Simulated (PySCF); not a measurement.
Intended: H2BeO, singlet, geometry from GFN2-xTB (such geometries of metal compounds can be far from the true shape), CAMB3LYP/cc-pVDZ (PySCF).

Input for PySCF:
```python
from pyscf import gto, scf, dft

mol = gto.M(
    atom='''
Be   -0.73751984   -0.44075754   -0.04358773
H    -1.85735340   -1.02236202   -0.11290505
O     0.44602288    0.25400706    0.02340449
H     1.23924970    0.75333564    0.10002009
''',
    basis='cc-pvdz',
    verbose=3,
)

mf = dft.RKS(mol)
mf.xc = 'camb3lyp'
mf.omega = 0.6236
mf.kernel()
```

Output, abridged:

```
converged SCF energy = -91.1761905738212
```

Q: Find the mistake and give the fix.

A: Omega was given in inverse ångström, but PySCF reads inverse bohr. The run ends without an error, but with the wrong result: -91.17619 Eh against -91.17910 Eh for the correct input (1.82 kcal/mol). Mend: drop the line or give bohr^-1.
```diff
 mf.xc = 'camb3lyp'
-mf.omega = 0.6236
 mf.kernel()
```
